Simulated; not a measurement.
Reactions of `N[SiH2][SiH2]Cl`.

Isolated molecules relaxed with PBE0-D4/def2-TZVP; ΔE leaves out vibrations. CCSD(T)/CBS adds triple-zeta CCSD(T) − MP2 to the extrapolated MP2 energy (def2 sets, frozen cores). This one scheme is used for every species. Functionals use def2-TZVPP. For Se outer-core shells are correlated without core-valence functions, which leaves a few kJ/mol of doubt a bond. Scalar relativity is left out up to krypton. Each species was taken in one conformer, which may not be the lowest.

```tsv
reaction	CCSD(T)/CBS(def2) (kJ/mol)
`N[SiH2][SiH2]Cl` + `[SiH3][SeH]` → `N[SiH2][Se][SiH3]` + `[SiH3]Cl`	-84
`N[SiH2][SiH2]Cl` + `C[SiH2]O` → `C[SiH2]O[SiH2]N` + `[SiH3]Cl`	-135
`N[SiH2][SiH2]Cl` + silanol → `O[SiH2][SiH2][SiH2]Cl` + NH₃	39
`N[SiH2][SiH2]Cl` + `CNC(C)C` → `CC(C)N(C)[SiH2]Cl` + `N[SiH3]`	?
`N[SiH2][SiH2]Cl` + H–F → `F[SiH2][SiH2]Cl` + NH₃	-76
`N[SiH2][SiH2]Cl` + H–F → `N[SiH2][SiH2]F` + HCl	-23
`N[SiH2][SiH2]Cl` + `CCN` → `CCN[SiH2]Cl` + `N[SiH3]`	?
`N[SiH2][SiH2]Cl` + `C=N` → `C=N[SiH2]Cl` + `N[SiH3]`	-54
`N[SiH2][SiH2]Cl` + H₂ → `[SiH3][SiH2]Cl` + NH₃	20
`N[SiH2][SiH2]Cl` → `N[SiH3]` + `[SiH]Cl`	?
```

Task: Fill in the missing values. (An estimate is asked.)

Result: Computed: `N[SiH2][SiH2]Cl` + `CNC(C)C` → `CC(C)N(C)[SiH2]Cl` + `N[SiH3]`: -70.9 kJ/mol; `N[SiH2][SiH2]Cl` + `CCN` → `CCN[SiH2]Cl` + `N[SiH3]`: -72.6 kJ/mol; `N[SiH2][SiH2]Cl` → `N[SiH3]` + `[SiH]Cl`: +192.7 kJ/mol.

Largest T1 diagnostic: 0.013, for `[SiH]Cl`.

Wall times of runs on species here (2 to 19 atoms): PBE0-D4/def2-TZVPP single point (23 runs), 0.05 to 5.5 s each on 2 to 4 threads, plus one NVIDIA H100 GPU for one of the runs; PBE0-D4/def2-TZVP vibrational analysis (18 runs), 0.15 s to 3.5 min each on 2 to 4 threads. They ran on various AMD EPYC, Arm Neoverse and Intel Xeon processors (where recorded). Some hosts and some GPUs were shared, so the times are rough. The program was a development build.
